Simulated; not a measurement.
All-electron atom: the uranium ion U65+ in [Ar] 3d9. Method: scalar-relativistic Kohn-Sham, PBE, spin-polarised, spherical densities, finite nucleus; open shells are filled with parallel spins first (spin-orbit coupling, left out, can overturn this in heavy ions); Fermi nuclear charge, rms radius 5.8571 fm; computed with a radial shooting solver on a logarithmic mesh with Libxc functionals.

Normalised radial functions P(r) = r R(r), r in bohr:

r          3s down  3p down  3d down
0.0006788   0.4496   0.0117   0.0000
0.0008425   0.5187   0.0165   0.0001
0.001046    0.5953   0.0233   0.0001
0.001298    0.6789   0.0329   0.0002
0.001611    0.7683   0.0464   0.0004
0.001999    0.8609   0.0653   0.0007
0.002461    0.9494   0.0907   0.0012
0.003055    1.0342   0.1271   0.0021
0.003791    1.1029   0.1775   0.0037
0.004705    1.1429   0.2463   0.0065
0.005839    1.1376   0.3391   0.0115
0.007247    1.0674   0.4618   0.0201
0.008995    0.9105   0.6198   0.0349
0.01116     0.6475   0.8160   0.0603
0.01385     0.2677   1.0470   0.1027
0.0172     -0.2203   1.2986   0.1721
0.02134    -0.7748   1.5385   0.2828
0.02649    -1.3094   1.7110   0.4528
0.03261    -1.6791   1.7381   0.6911
0.04047    -1.7519   1.5296   1.0311
0.05023    -1.3631   1.0007   1.4647
0.06234    -0.4687   0.1361   1.9595
0.07737     0.7869  -0.9579   2.4364
0.09603     2.0489  -2.0297   2.7716
0.1192      2.8652  -2.7439   2.8289
0.1479      2.9280  -2.8415   2.5295
0.1836      2.2939  -2.3205   1.9236
0.2278      1.3656  -1.4742   1.1983
0.2828      0.5961  -0.7027   0.5833
0.3509      0.1801  -0.2377   0.2088
0.4356      0.0348  -0.0529   0.0509

3s down: eigenvalue -9429.8 eV, 2 radial nodes at r = 0.0157, 0.0679 bohr, <r> = 0.144 bohr, 90 % of the charge inside 0.211 bohr. 3p down: eigenvalue -8401.0 eV, 1 radial node at r = 0.0642 bohr, <r> = 0.147 bohr, 90 % of the charge inside 0.219 bohr. 3d down: eigenvalue -7563.3 eV, 0 radial nodes, <r> = 0.133 bohr, 90 % of the charge inside 0.204 bohr.

Time and hardware: the run behind this took 0.15 s on one thread (processor not recorded).
